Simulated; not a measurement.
Results of a calculation; reference values are marked as such.
Exchange energies: the exact (Fock) value of the Kohn-Sham orbitals and density-functional approximations, in hartree. Species: Sc3+ [Ar]; Li [He] 2s1; Co4+ [Ar] 3d5; Sc14+ [He] 2s2 2p3; Ca+ [Ar] 4s1. Code: a radial shooting solver on a logarithmic mesh with Libxc functionals. Model: non-relativistic Kohn-Sham, exchange-only PBE, spin-polarised, spherical densities, point nucleus. Every spin shell is full or empty, so the densities are truly spherical. Functionals are evaluated on that one density, not self-consistently.

functional      Sc3+        Li      Co4+     Sc14+       Ca+
exact       -37.2906  -1.76643  -56.5875  -24.6320  -35.0604
LDA          -34.548   -1.5281   -52.914   -22.243   -32.471
PBE          -37.082   -1.7478   -56.310   -24.388   -34.880
revPBE       -37.213   -1.7724   -56.470   -24.566   -35.002
OPTX         -37.358   -1.7683   -56.901   -24.622   -35.115
SOGGA        -36.053   -1.6663   -54.921   -23.555   -33.900
revTPSS      -37.073   -1.7729   -56.196   -24.520   -34.866
MS2          -37.280   -1.7779   -56.446   -24.634   -35.061
Tao-Mo       -37.185   -1.7781   -56.310   -24.587   -34.976
TASK         -36.217   -1.7540   -55.092   -24.001   -34.010
MVS          -37.225   -1.7689   -56.556   -24.522   -34.991

Run times: 5 timed runs behind this took 0.08 to 0.15 s of wall time each (median 0.13 s), on one thread (processor not recorded).
